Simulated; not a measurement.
`C[SiH2][O][ZnH]` + `COB(N)F` → `C[SiH2]OB(N)F` + `C[O][ZnH]`  (redistribution)

Gas-phase electronic energies from the program, PBE0-D4/def2-TZVP geometries. CCSD(T)/CBS adds triple-zeta CCSD(T) − MP2 to the extrapolated MP2 energy (def2 sets, frozen cores). This one scheme is used for every species. DFT in def2-TZVPP. Scalar relativity is left out up to krypton. One conformer a species, not always the lowest.

`C[SiH2][O][ZnH]`:

Cartesian coordinates in Å:
```
C -0.206 -0.840 1.554
Si -0.419 -0.420 -0.248
O 0.525 0.838 -0.653
Zn 1.028 1.969 -1.908
H -0.841 -1.687 1.826
H 0.831 -1.108 1.772
H -0.479 0.008 2.187
H -1.857 -0.105 -0.513
H -0.078 -1.619 -1.074
H 1.496 2.964 -2.943
```

`COB(N)F`:

```xyz
10

C    -1.265   -0.629    0.930
O    -0.528    0.387    0.283
B     0.601    0.082   -0.409
N     1.340    1.085   -1.050
F     1.022   -1.194   -0.486
H    -2.140   -0.162    1.383
H    -0.676   -1.113    1.714
H    -1.598   -1.395    0.224
H     1.068    2.050   -1.022
H     2.176    0.889   -1.568
```

`C[SiH2]OB(N)F`:

Cartesian coordinates in Å:
```
C -1.625 -1.358 1.173
Si 0.072 -1.121 0.458
O 0.121 0.389 -0.214
B 1.099 1.077 -0.860
N 0.888 2.371 -1.347
F 2.305 0.507 -1.040
H -2.389 -1.275 0.397
H -1.832 -0.608 1.940
H -1.711 -2.347 1.631
H 1.110 -1.228 1.518
H 0.349 -2.141 -0.589
H 1.601 2.890 -1.825
H 0.010 2.845 -1.242
```

`C[O][ZnH]`:

```xyz
7

C    -0.902   -0.519    0.136
O     0.396   -0.229    0.560
Zn    1.612    0.850   -0.139
H    -1.349   -1.246    0.824
H    -0.933   -0.960   -0.870
H    -1.554    0.366    0.130
H     2.730    1.738   -0.641
```

| level | ΔE (eV) |
| --- | --- |
| PBE-D4 | 0.26 |
| ωB97X-V | 0.31 |
| ωB97M-V | 0.31 |
| B2PLYP | 0.31 |
| r2SCAN | 0.29 |
| CCSD/def2-TZVPP | 0.34 |
| HF/CBS(def2) | 0.35 |
| CCSD/CBS(def2) | 0.33 |

What does CCSD(T)/CBS give? (Estimate.)

The calculation gave: +0.33 eV. The listed levels differ from it by -0.07, -0.02, -0.02, -0.02, -0.04, 0.01, 0.02, 0.00 eV.

Largest T1 diagnostic among the species: 0.017.

From PBE to PBE0 (25 % exact exchange), in def2-TZVPP and without D4, ΔE moves by +0.04 eV.

Wall-clock times of runs on species here (7 to 13 atoms): PBE-D4/def2-TZVPP single point (4 runs), 1.8 to 3.9 s each on 2 threads, plus one NVIDIA H100 GPU for one of the runs; wB97X-V/def2-TZVPP single point (4 runs), 4.8 to 11 s each on 2 threads, plus one NVIDIA H100 GPU for one of the runs; CCSD(T)/def2-TZVPP single point (2 runs), 6 to 27 s each on one NVIDIA H100 GPU, with 2 threads; PBE0-D4/def2-TZVP vibrational analysis (2 runs), 59 s to 2.3 min each on 2 threads, plus one NVIDIA H100 GPU for one of the runs. The processor was AMD EPYC 7R13. The hosts and some GPUs were shared, so the times are rough. The program was a development build.
